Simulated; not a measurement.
Consider the redistribution: `BCBO` + `[CH3][Zn][N]([SiH3])[SiH3]` → `OBN([SiH3])[SiH3]` + `B[CH2][Zn][CH3]`.

Isolated molecules relaxed with PBE0-D4/def2-TZVP; ΔE leaves out vibrations. CBS: MP2 limit from def2 TZ/QZ plus the TZ coupled-cluster correction, frozen cores. DFT in def2-TZVPP. Scalar relativity is left out up to krypton. Each species was taken in one conformer, which may not be the lowest.

`BCBO`:

```xyz
10

B     0.441   -0.061   -1.426
C    -0.501   -0.415   -0.255
B    -0.203    0.602    0.915
O     0.421    0.241    2.059
H     1.391   -0.743   -1.686
H     0.262    0.936   -2.065
H    -0.428   -1.453    0.080
H    -1.533   -0.172   -0.545
H    -0.515    1.755    0.835
H     0.665   -0.689    2.088
```

`[CH3][Zn][N]([SiH3])[SiH3]`:

Cartesian coordinates in Å:
```
C 1.268 1.588 -2.260
Zn 0.467 0.584 -0.829
N -0.304 -0.381 0.544
Si -1.265 -1.744 0.130
Si -0.016 0.139 2.155
H 0.966 1.179 -3.227
H 2.357 1.548 -2.195
H 0.957 2.634 -2.217
H -2.674 -1.612 0.599
H -0.729 -3.015 0.697
H -1.285 -1.877 -1.357
H 0.840 1.362 2.113
H 0.693 -0.888 2.971
H -1.275 0.483 2.877
```

`OBN([SiH3])[SiH3]`:

Z-matrix (Å, degrees):
```
Si
N 1 1.742
H 1 1.487 2 110.5
H 1 1.487 2 110.5 3 -119.3
H 1 1.483 2 108.7 3 120.4
B 2 1.420 1 121.9 3 -120.5
Si 2 1.753 1 119.4 3 59.5
O 6 1.367 2 117.4 1 180.0
H 6 1.201 2 121.7 1 -0.0
H 7 1.483 2 111.5 1 -118.3
H 7 1.483 2 111.5 1 118.5
H 7 1.488 2 106.0 1 0.1
H 8 0.958 6 113.7 2 180.0
```

`B[CH2][Zn][CH3]`:

```xyz
11

B    -1.762   -0.916    0.596
C    -0.390   -1.233    1.103
Zn    0.458    0.150   -0.072
C     1.425    1.444   -1.144
H    -2.194   -1.452   -0.391
H    -2.421   -0.046    1.102
H    -0.082   -0.908    2.100
H     0.118   -2.147    0.785
H     1.220    2.460   -0.800
H     1.125    1.372   -2.193
H     2.503    1.275   -1.087
```

Task: Is it downhill or uphill in electronic energy at CCSD(T)/CBS, and by how much? (An estimate is asked.)

Result: the program gave: Downhill: ΔE = -76.4 kJ/mol.

Task: What do these levels give: PBE0-D4, B2PLYP, MP2/def2-TZVPP, HF/def2-QZVPP, SCS-MP2/def2-QZVPP, CCSD/CBS(def2)? (Estimate.)

Result: the program gave: PBE0-D4 -80.3, B2PLYP -77.8, MP2/def2-TZVPP -80.0, HF/def2-QZVPP -66.4, SCS-MP2/def2-QZVPP -74.3, CCSD/CBS(def2) -74.3 kJ/mol.

Largest T1 diagnostic among the species: 0.014.

In def2-TZVPP, CCSD(T) changes the Hartree–Fock value by −10.3 kJ/mol (the triples alone add −2.0 kJ/mol) and MP2 changes it by −11.5 kJ/mol.

Wall times of runs on species here (10 to 14 atoms): PBE0-D4/def2-TZVPP single point (4 runs), 2.3 to 5.5 s each on 2 to 4 threads, plus one NVIDIA H100 GPU for one of the runs; PBE0-D4/def2-TZVP relaxation (4 runs), 17 to 42 s each on 2 to 4 threads, plus one NVIDIA H100 GPU for one of the runs; MP2/def2-QZVPP single point (2 runs), 16 to 38 s each on 2 to 4 threads; PBE0-D4/def2-TZVP vibrational analysis (2 runs), 99 s to 2.1 min each on 2 threads, plus one NVIDIA H100 GPU for one of the runs; CCSD(T)/def2-TZVPP single point (2 runs), 57 s to 4.4 min each on 2 to 4 threads. They ran on various AMD EPYC, Arm Neoverse and Intel Xeon processors. The hosts and some GPUs were shared, so the times are rough. The program was a development build.
